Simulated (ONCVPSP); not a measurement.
## Np: one change to an ONCV potential, before and after

| Item | Value |
| --- | --- |
| Element | Np |
| Generator | ONCVPSP 4.0.1 |
| Type | optimised norm-conserving Vanderbilt (ONCV) |
| Functional | PBE |
| Relativity | scalar-relativistic |
| Frozen core | [Xe] 4f14 |
| Valence charge | 25 |
| Reference configuration | 5d10 5f4 6s2 6p6 6d1 7s1.5 (charge +0.5) |
| Partial waves | 6s+7s: rc 2.40 bohr, ncon 4, nbas 7, qcut 6.4 1/bohr, 2 projectors; 6p: rc 2.85 bohr, ncon 4, nbas 7, qcut 4.2 1/bohr, 2 projectors, debl 1.4 Ha; 5d+6d: rc 1.55 bohr, ncon 5, nbas 10, qcut 9.8 1/bohr, 2 projectors; 5f: rc 1.55 bohr, ncon 3, nbas 8, qcut 13.3 1/bohr, 2 projectors, debl 3.8 Ha |
| Local potential | polynomial inside 1.10 bohr (lpopt 5, dvloc0 2 Ha) |
| Core correction | Teter function fitted to the true core (icmod 2), fcfact 0.6 |

Change: f: rc 1.32.

Cutoffs: the cutoffs (Ha) at which the residual kinetic energy of the hardest occupied pseudo-wave falls to 1 and 0.1 mHa per electron; they do not see the model core or the augmentation charge, which bear on the density cutoff. Errors are all-electron minus pseudo energies relative to the spin-unpolarised reference configuration.

Question: Predict the effect on cutoff, ghosts and configuration errors.

Answer: The potential gets harder (53 Ha and 61 Ha → 59 Ha and 68 Ha); both files keep a bound ghost (p, s); the errors of the 4 common tests hardly move. A smaller radius makes the pseudo-wave follow the all-electron one further in, where it bends more sharply, so more plane waves are needed.

| quantity | base | changed |
| --- | --- | --- |
| cutoff, loose | 53 Ha | 59 Ha |
| cutoff, tight | 61 Ha | 68 Ha |
| loose cutoff by channel | s 12 Ha, p 5.1 Ha, d 40 Ha, f 53 Ha | s 12 Ha, p 5.1 Ha, d 40 Ha, f 59 Ha |
| bound ghosts | s, p | s, p |
| GHOST(+) flags under 300 eV | none | none |
| error for 5d10 5f4 6s2 6p6 6d1 7s2, meV [ΔE -2.77 eV] | +1.7 | +1.7 |
| error for 5d10 5f4 6s2 6p6 6d1 7s1, meV [ΔE 4.05 eV] | -2.3 | -2.3 |
| error for 5d10 5f4 6s2 6p6 6d1 7s0, meV [ΔE 16.31 eV] | -7.8 | -8.1 |
| error for 5d10 5f4 6s1 6p6 6d1 7s2, meV [ΔE 52.23 eV] | -73 | -73 |
| s: phases at 2.43 bohr within 0.05 rad from the reference energy up to (Ha; the scan ends near 5) | 4.3 | 4.3 |
| p: phases at 2.89 bohr within 0.05 rad from the reference energy up to (Ha; the scan ends near 5) | 3.4 | 3.4 |
| d: phases at 1.57 bohr within 0.05 rad from the reference energy up to (Ha; the scan ends near 5) | to the end of the scan | to the end of the scan |
| rms error of d²Exc/dni dnj with the model core, mHa | 1.20 | 1.19 |

 A true bound ghost makes a file unfit for plane-wave use even where its test errors are small: the radial tests pick states by their node count and pass the ghost by.

The phases are scanned on a grid, which can step over a narrow ghost, so a range of agreement may be shorter than given.

Time and hardware: of two timed runs behind this, the shorter needed 14 s of wall time and the longer 20 s, on one thread (processor not recorded).
